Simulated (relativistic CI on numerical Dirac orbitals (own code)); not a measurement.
# U LXI: q coefficients

Calculated at this level of theory: Dirac-Coulomb-Breit CI, separate exchange-only KLI orbitals for each configuration, derivatives by finite differences, unscaled Slater integrals, QED left out (own radial code, finite nucleus).

CI space (outside the closed core [Ar] 3d10): 4s2 4p2, 4s 4p3, 4s2 4p 4d, 4p4, 4s2 4d2, 4s2 4p 4f, 4s 4p2 4d, 4s2 4f2. Levels of other configurations are missing.

With x = (α/α₀)² − 1 an excitation energy changes as ω = ω₀ + qx; K = 2q/ω₀ is the relative enhancement. Terms are leading LS components, so labels can repeat.

Lowest level 4s2 4p2 3P_0.

```tsv
Level	ω₀ (cm⁻¹)	q (cm⁻¹)	K
4s2 4p2 3P_1	2460721	3.493e+06	2.84
4s2 4p2 1D_2	2508099	3.49e+06	2.78
4s 4p3 3P°_2	3680670	3.827e+06	2.08
4s 4p3 3D°_1	3852537	3.812e+06	1.98
4s2 4p 4d 3F°_2	4243062	3.601e+06	1.7
4s2 4p 4d 3D°_1	4473102	3.633e+06	1.62
4s2 4p 4d 3P°_2	4871650	4.161e+06	1.71
4s2 4p 4d 3F°_3	4880844	4.167e+06	1.71
4s2 4p2 3P_2	5005692	6.988e+06	2.79
4s2 4p2 1S_0	5108726	6.992e+06	2.74
4s 4p2 4d 3D_1	5455739	3.955e+06	1.45
4s 4p2 4d 3D_2	5501624	3.964e+06	1.44
4s 4p2 4d 3D_3	6049223	4.503e+06	1.49
4s 4p3 3D°_2	6090919	7.281e+06	2.39
4s 4p2 4d 3F_2	6147574	4.516e+06	1.47
4s 4p3 3D°_3	6199654	7.297e+06	2.35
4s 4p3 3P°_0	6265137	7.289e+06	2.33
4s 4p3 3P°_1	6363198	7.314e+06	2.3
4s 4p3 1D°_2	6377457	7.283e+06	2.28
4s 4p3 3S°_1	6397473	7.297e+06	2.28
4s2 4p 4f 3G_3	6758725	4.173e+06	1.23
4s2 4p 4f 3F_2	6828016	4.2e+06	1.23
4s2 4p 4d 3D°_2	6909990	7.129e+06	2.06
```

At this charge energies of transitions that change n are usually good to better than 1 %, and those within a shell (Δn = 0) to a few per cent.
